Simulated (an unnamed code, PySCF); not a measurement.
Energy difference R1 + R2 → P1, each structure at its B3LYP-D3(BJ)/def2-TZVP stationary point, reached from a drawn start (curvature not checked).
P1, FH3O (SMILES F.O) (charge 0, multiplicity 1):
```xyz
5

O      0.1655     0.0645     0.7099
H     -0.4929    -0.4498     1.1903
H      1.0074    -0.3876     0.8345
H     -0.2299     0.3416    -0.9102
F     -0.4499     0.4313    -1.8244
```
R1, H2O (SMILES O) (charge 0, multiplicity 1):
```xyz
3

O      0.000     0.000     0.390
H      0.000     0.765    -0.195
H      0.000    -0.765    -0.195
```
R2: HF (SMILES F), charge 0, multiplicity 1.

P less R. No zero-point or thermal terms. One arrangement of each flexible species, with no search for the lowest. No counterpoise correction.

Codes used: unnamed code (Gaussian basis) for Hartree–Fock, density functionals and correlated methods; PySCF for the D3/D4 terms. All values are computed, each at the level named.

**Question.** One of these levels gives -13.64 kcal/mol for the reaction energy. Which?
A. SVWN5/def2-TZVPPD
B. HF/aug-cc-pVDZ
C. revPBE-D3(BJ)/def2-TZVPPD
D. PBE-D4/def2-TZVPPD

**Answer.** A, SVWN5/def2-TZVPPD. The others give -7.00 (HF/aug-cc-pVDZ), -9.66 (PBE-D4/def2-TZVPPD), -8.20 (revPBE-D3(BJ)/def2-TZVPPD)

The unnamed code is a program for electronic structure.
